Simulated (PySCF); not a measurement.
The dipole of C2H10O5Si2Zr ((OMe)2Zr(OSiH2)2O) from its density and from atomic charges.

Coordinates (PBE0-D3(BJ)/def2-SVP, Å) and charges (e) from the PBE0/pcSseg-1 (def2-TZVP on Zr) density (PySCF):

```csv
atom,x,y,z,Mulliken,ESP-fitted
Zr1,-0.379,0.109,0.027,+1.6180,+1.5422
O2,-1.742,-0.992,0.818,-0.7096,-0.4440
C3,-2.714,-1.809,1.367,-0.0031,-0.2135
O4,-1.068,1.738,-0.727,-0.7090,-0.4606
C5,-1.612,2.881,-1.285,-0.0036,-0.1710
O6,0.686,-0.893,-1.290,-0.7954,-0.7347
Si7,2.283,-1.325,-1.406,+1.0419,+0.9301
O8,3.079,-0.759,-0.060,-0.7757,-0.6439
Si9,2.704,0.081,1.326,+1.0415,+0.9312
O10,1.091,0.464,1.287,-0.7955,-0.7397
H11,-2.430,-2.873,1.285,+0.1106,+0.1201
H12,-3.682,-1.677,0.853,+0.1088,+0.1050
H13,-2.864,-1.581,2.437,+0.1102,+0.1136
H14,-1.256,3.785,-0.761,+0.1105,+0.1068
H15,-1.330,2.974,-2.349,+0.1104,+0.1087
H16,-2.715,2.867,-1.228,+0.1085,+0.0926
H17,2.407,-2.808,-1.446,-0.1423,-0.1607
H18,2.892,-0.706,-2.615,-0.1420,-0.1613
H19,3.522,1.324,1.365,-0.1417,-0.1593
H20,2.992,-0.787,2.501,-0.1425,-0.1614
```

Question: Compute μ = Σ q r for each scheme (1 e·Å = 4.803 D) and compare with the dipole of the full density.

Answer: The full density gives (-2.67, 0.59, 0.02) D, 2.73 D in size; dipole vectors point from the negative to the positive end.

| scheme | μx | μy | μz | size (D) | share of the full size (%) | angle to the full dipole (°) |
| --- | --- | --- | --- | --- | --- | --- |
| Mulliken | -2.19 | 0.41 | -0.01 | 2.23 | 82 | 2 |
| ESP-fitted | -2.63 | 0.58 | 0.02 | 2.69 | 98 | 0 |

Question: Which set comes closest?

Answer: Length of the difference vector: ESP-fitted 0.04 D, Mulliken 0.51 D. Closest: ESP-fitted. 

Question: With the origin at the mean of the coordinates, (-0.007, 0.001, 0.005) Å, which are the largest single terms, by size, of the ESP-fitted dipole along the direction of the full one?

Answer: Si9 -11.71, Si7 -11.32, O8 +9.83, O10 +3.41, O2 -3.16 D; all 20 atoms together +2.69 D. The single terms depend on the origin, their sum doesn't.

Question: Give the size of the full dipole in other units.

Answer: 2.73 D = 1.075 au = 0.569 e·Å = 9.11 × 10⁻³⁰ C·m.

Isolated species at its PBE0-D3(BJ)/def2-SVP geometry, gas phase. Atoms past krypton carry effective core potentials; spin–orbit coupling is left out.

A run of the PBE0/pcSseg-1 Zr:def2-TZVP NMR shielding calculation behind this (20 atoms in its input) took 1.9 min (wall time) on one thread of Arm Neoverse V1, with a peak memory of 1.5 GiB. The host was shared with other jobs, which can slow a run.
